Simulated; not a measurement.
Reactions of GaH$_{8}$NSi$_{2}$, SMILES `[NH2][GaH][SiH2][SiH3]`.

Program: an electronic-structure code. Geometries: PBE0-D4/def2-TZVP. ΔE: electronic, gas phase. CCSD(T)/CBS adds triple-zeta CCSD(T) − MP2 to the extrapolated MP2 energy (def2 sets, frozen cores). This one scheme is used for every species. Functionals use def2-TZVPP. def2 core potentials past Kr. For Cd, Ga, Ge, Se outer-core shells are correlated without core-valence functions, which leaves a few kJ/mol of doubt a bond. Scalar relativity is left out up to krypton. Each species was taken in one conformer, which may not be the lowest. Close contacts that the SMILES don't draw, and that count in the energies: H···Al 2.01 Å in `[AlH2][SiH2][SiH2][SiH3]`.

| reaction | CCSD(T)/CBS(def2) (kJ/mol) |
| --- | --- |
| `[NH2][GaH][SiH2][SiH3]` + `NC#C[SiH3]` → `NC#C[SiH2][SiH3]` + `[NH2][GaH][SiH3]` | ? |
| `[NH2][GaH][SiH2][SiH3]` + `[OH][Cd][Cl]` → `[SiH3][O][Cd][Cl]` + `[NH2][GaH][SiH3]` | ? |
| `[NH2][GaH][SiH2][SiH3]` + `C[S][GeH3]` → `[SiH3][SiH2][S][GeH3]` + `[CH3][GaH][NH2]` | -84 |
| `[NH2][GaH][SiH2][SiH3]` + `[AlH2][NH][SiH2]Cl` → `[SiH3][SiH2]N[SiH2]Cl` + `[NH2][GaH][AlH2]` | 68 |
| `[NH2][GaH][SiH2][SiH3]` + H₂Se → `[SiH3][SiH2][SeH]` + `[NH2][GaH2]` | -33 |
| `[NH2][GaH][SiH2][SiH3]` + H₂O → `O[SiH2][SiH3]` + `[NH2][GaH2]` | -42 |
| `[NH2][GaH][SiH2][SiH3]` + `O[SiH2]PO` → `OP[SiH2][SiH3]` + `[NH2][GaH][SiH2]O` | 20 |
| `[NH2][GaH][SiH2][SiH3]` + `O[SiH2][AlH2]` → `[NH2][GaH][OH]` + `[AlH2][SiH2][SiH2][SiH3]` | ? |
| `[NH2][GaH][SiH2][SiH3]` + `[AlH2][O][SiH2]S` → `[SiH3][SiH2]O[SiH2]S` + `[NH2][GaH][AlH2]` | 77 |
| `[NH2][GaH][SiH2][SiH3]` + `[AlH2][NH][SiH3]` → `[AlH2][NH][SiH2][SiH3]` + `[NH2][GaH][SiH3]` | 14 |

**Question.** Fill in the missing values. (Estimate.)

**Answer.** Computed: `[NH2][GaH][SiH2][SiH3]` + `NC#C[SiH3]` → `NC#C[SiH2][SiH3]` + `[NH2][GaH][SiH3]`: +8.5 kJ/mol; `[NH2][GaH][SiH2][SiH3]` + `[OH][Cd][Cl]` → `[SiH3][O][Cd][Cl]` + `[NH2][GaH][SiH3]`: -94.2 kJ/mol; `[NH2][GaH][SiH2][SiH3]` + `O[SiH2][AlH2]` → `[NH2][GaH][OH]` + `[AlH2][SiH2][SiH2][SiH3]`: +12.4 kJ/mol.

Largest T1 diagnostic: 0.015, for `[OH][Cd][Cl]`.

Wall times of runs on species here (3 to 13 atoms): PBE0-D4/def2-TZVPP single point (27 runs), 0.2 to 8 s each on 2 to 4 threads; PBE0-D4/def2-TZVP relaxation (27 runs), 0.8 to 99 s each on 2 to 4 threads; CCSD(T)/def2-TZVPP single point (27 runs), 0.3 s to 16 min each on 2 to 4 threads, plus one NVIDIA H100 GPU for one of the runs; PBE0-D4/def2-TZVP vibrational analysis (21 runs), 0.8 s to 6.3 min each on 2 to 4 threads. They ran on various AMD EPYC, Arm Neoverse and Intel Xeon processors (where recorded). Some hosts and some GPUs were shared with other jobs. The program was a development build.
